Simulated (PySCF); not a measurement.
**Magnetic susceptibility: `BP[SiH2]CC(F)(F)F`, C$_{2}$H$_{7}$BF$_{3}$PSi**

Molfile (atoms numbered from 1):
```
C2H7BF3PSi
     RDKit          3D

 15 14  0  0  0  0  0  0  0  0999 V2000
    3.3852    0.3748    0.1162 B   0  0  0  0  0  0  0  0  0  0  0  0
    1.9557   -0.6061    0.6940 P   0  0  0  0  0  0  0  0  0  0  0  0
    0.2395    0.1058   -0.5253 Si  0  0  0  0  0  4  0  0  0  0  0  0
   -1.3004   -0.5085    0.4313 C   0  0  0  0  0  0  0  0  0  0  0  0
   -2.5318   -0.0681   -0.2881 C   0  0  0  0  0  0  0  0  0  0  0  0
   -2.6313    1.2711   -0.3665 F   0  0  0  0  0  0  0  0  0  0  0  0
   -2.5769   -0.5170   -1.5545 F   0  0  0  0  0  0  0  0  0  0  0  0
   -3.6712   -0.4871    0.2930 F   0  0  0  0  0  0  0  0  0  0  0  0
    4.1295    0.8597    0.8733 H   0  0  0  0  0  0  0  0  0  0  0  0
    3.5992    0.4024   -1.0329 H   0  0  0  0  0  0  0  0  0  0  0  0
    1.6703   -0.0827    1.9409 H   0  0  0  0  0  0  0  0  0  0  0  0
    0.1043    1.5547   -0.7240 H   0  0  0  0  0  0  0  0  0  0  0  0
    0.2915   -0.5814   -1.8164 H   0  0  0  0  0  0  0  0  0  0  0  0
   -1.3484   -0.1140    1.4451 H   0  0  0  0  0  0  0  0  0  0  0  0
   -1.3198   -1.5955    0.4921 H   0  0  0  0  0  0  0  0  0  0  0  0
  1  2  1  0
  2  3  1  0
  3  4  1  0
  4  5  1  0
  5  6  1  0
  5  7  1  0
  5  8  1  0
  1  9  1  0
  1 10  1  0
  2 11  1  0
  3 12  1  0
  3 13  1  0
  4 14  1  0
  4 15  1  0
M  END
```

The calculation used PySCF 2.14.0, GIAO PBE0/pcSseg-1 magnetisability, rotational g tensor and spin-rotation constants, non-relativistic, gas phase. Geometry: GFN2-xTB.

**Question.** What are the magnetisability and the molar susceptibility?

**Answer.** Isotropic -1361 × 10⁻³⁰ J/T², or -81.9 × 10⁻⁶ cm³/mol; principal values -1554, -1301, -1227 × 10⁻³⁰ J/T², anisotropy 297 × 10⁻³⁰ J/T² (root of half the summed squared differences of the principal values). The susceptibility is in cgs units.

**Question.** Split it along the inertial axes a, b, c into diamagnetic and paramagnetic parts about the centre of mass, with the quadrupole moment.

**Answer.** 
```csv
axis,χ (10⁻⁶ cm³/mol),diamagnetic (10⁻⁶ cm³/mol),paramagnetic (10⁻⁶ cm³/mol),summed x² of all electrons (Å²),quadrupole Θ (D Å)
a,-84.9,-420.8,335.9,439.8,-9.35
b,-78.9,-2042.6,1963.7,57.5,+5.39
c,-82.0,-2110.0,2028.0,41.7,+3.97
```
Anisotropies 2χaa − χbb − χcc = -8.9 and 2χbb − χaa − χcc = +9.1 × 10⁻⁶ cm³/mol. Θ is traceless in Buckingham's convention.

**Question.** And the rotational g tensor?

**Answer.** 
| axis | rotational constant (GHz) | g | nuclear part | electronic part |
| --- | --- | --- | --- | --- |
| a | 3.8286 | -0.0474 | 0.5567 | -0.6041 |
| b | 0.5649 | -0.0109 | 0.5103 | -0.5212 |
| c | 0.5483 | -0.0095 | 0.5129 | -0.5224 |

Asymmetric top; isotopes 11B, 12C, 19F, 1H, 31P, 28Si; no vibrational averaging.

Cost: the PySCF run behind this (15 atoms in its input) took 30 s (wall time) on one thread of Arm Neoverse V1, with a peak memory of 0.82 GiB. The host was shared with other jobs.
